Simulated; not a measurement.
Results of a calculation; reference values are marked as such.
All-electron atom: Fr2.75+ in [Xe] 4f14 5d10 6s(up 1, down 0.25) 6p5 (fractional occupations, a model configuration). Code: a radial shooting solver on a logarithmic mesh with Libxc functionals. Model: scalar-relativistic Kohn-Sham, PBE, spin-polarised, spherical densities, point nucleus; open shells are filled with parallel spins first (spin-orbit coupling, left out, can overturn this in heavy ions).

Radial electron density D(r) = 4 pi r^2 rho(r):

r (bohr)  D(r) (e/bohr)  spin D(r)
0.001636          31.90    0.00370
0.001889          38.08    0.00437
0.002199          45.57    0.00517
0.00254           53.57    0.00599
0.002957          62.91    0.00689
0.003415          72.44    0.00776
0.003976          82.95    0.00863
0.004628          93.49    0.00938
0.005345          103.0    0.00990
0.006223          111.8     0.0102
0.007187          118.2     0.0101
0.008366          122.5    0.00962
0.009662          123.6    0.00895
0.01125           121.8    0.00823
0.01299           118.0    0.00794
0.01512           113.0    0.00867
0.01747           109.6     0.0110
0.02033           109.7     0.0157
0.02348           115.1     0.0223
0.02734           126.7     0.0303
0.03182           142.6     0.0371
0.03675           157.3     0.0391
0.04279           167.0     0.0335
0.04941           166.7     0.0207
0.05753           156.4    0.00404
0.06643           142.5   -0.00508
0.07734           132.9    0.00317
0.08932           134.9     0.0300
0.104             147.3     0.0641
0.1201            158.4     0.0771
0.1398            156.0     0.0536
0.1628            135.4     0.0109
0.188             109.9  -0.000312
0.2188            94.48     0.0504
0.2527            97.58      0.123
0.2942            108.8      0.140
0.3398            109.9     0.0711
0.3955            93.34  -0.000250
0.4568            68.60     0.0514
0.5318            46.98      0.225
0.6141            36.71      0.341
0.715             32.89      0.258
0.8257            29.57     0.0600
0.9612            23.51   -0.00394
1.119             16.50      0.270
1.292             11.27      0.745
1.505             7.950       1.18
1.738             6.125       1.31
2.023             4.572       1.11
2.336             3.097      0.749
2.72              1.708      0.385
3.141            0.7915      0.161
3.656            0.2763     0.0490
4.223           0.07845     0.0119
4.916           0.01498    0.00184
5.677          0.002186   0.000203
6.609         0.0001876  0.0000108

D(r) has 4 maxima, at r = 0.00951, 0.0456, 0.127, 0.321 bohr, and minima at 0.0189, 0.0811, 0.228 bohr, inside which lie 1.87, 10.92, 30.06 electrons.

Run time: the calculation behind this took 0.44 s of wall time on one thread (processor not recorded).
